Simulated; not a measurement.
`N[SiH2][CH2][GaH2]` + `CNC` → `C[N](C)[GaH2]` + `C[SiH2]N` at 500 K and 1 bar (ligand exchange at a Ga–C bond).

Gas-phase electronic energies from the program, PBE0-D4/def2-TZVP geometries. CBS: MP2 limit from def2 TZ/QZ plus the TZ coupled-cluster correction, frozen cores. For Ga outer-core shells are correlated without core-valence functions, which leaves a few kJ/mol of doubt a bond. Scalar relativity is left out up to krypton. One conformer a species, not always the lowest.

```csv
species,CCSD(T)/CBS energy (Eh),H − E (kJ/mol),S (J/(mol·K))
`N[SiH2][CH2][GaH2]`,-2310.60918,271.2,452.0
`CNC`,-135.00321,273.8,313.8
`C[N](C)[GaH2]`,-2059.55128,295.6,386.8
`C[SiH2]N`,-386.08232,247.9,360.4
```

H − E and S are ideal-gas, rigid-rotor, harmonic terms from PBE0-D4/def2-TZVP, for one conformer and one mirror image of each species. 1 Eh = 2625.50 kJ/mol, R = 8.31446 J/(mol·K).

By hand: ΔE, ΔH, ΔS and ΔG.

ΔE = (-2059.55128) + (-386.08232) − (-2310.60918) − (-135.00321) = -0.02121 Eh = -55.7 kJ/mol. Δ(H − E) = 295.6 + 247.9 − 271.2 − 273.8 = -1.5, so ΔH = -57.2 kJ/mol. ΔS = 386.8 + 360.4 − 452.0 − 313.8 = -18.6 J/(mol·K). ΔG = -57.2 − 500 × (-18.6)/1000 = -47.9 kJ/mol.

By hand: the equilibrium constant, and the temperature at which ΔG would vanish if ΔH and ΔS stayed fixed.

log₁₀ K = −ΔG/(RT ln 10) = 5.0. ΔG = 0 at ΔH/ΔS = 3075 K, far beyond where these terms or the molecules hold.

ΔH outweighs TΔS. A doubt of 5 kJ/mol in ΔE shifts log₁₀ K by 0.5 here. Other conformers and mirror images would add mixing entropy, several J/(mol·K) or more a flexible species. Modes under 60 cm⁻¹, often nearly free rotors, make the harmonic entropy too high. These are equilibria of isolated gas molecules and say nothing of rates. Largest T1 diagnostic: 0.015 (customary marks: 0.02 for closed shells, 0.045 for open ones).

Wall times of runs on species here (10 to 12 atoms): PBE0-D4/def2-TZVP relaxation (4 runs), 12 s to 2 min each; PBE0-D4/def2-TZVP vibrational analysis (4 runs), 67 s to 2.8 min each. They ran on 2 to 4 threads of Arm Neoverse V1 or Arm Neoverse V2 (where recorded). Some hosts were shared, and the program was a development build.
